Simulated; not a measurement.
Species: the lithium ion Li+. Configuration: [He].

Calculated with a radial shooting solver on a logarithmic mesh with Libxc functionals: non-relativistic Kohn-Sham, LDA (Slater exchange, Perdew-Wang correlation), spin-polarised, spherical densities, point nucleus.

Energy parts (hartree):
total: -7.14218
kinetic: 7.05629
electron-nucleus: -15.91223
Hartree: 3.24363
exchange-correlation: -1.52987

Orbitals (lengths in bohr, moments of r in powers of bohr; <r^-3> diverges for s and p1/2):
| orbital | occ. | eigenvalue (hartree) | <r> | <r^-3> |
|---|---|---|---|---|
| 1s | 2 | -2.18994 | 0.5848 | - |

The highest occupied level is 1s at -59.591 eV. The electron density at the nucleus is 13.43 e/bohr^3.

Run time: the calculation behind this took 0.11 s on one thread (processor not recorded).
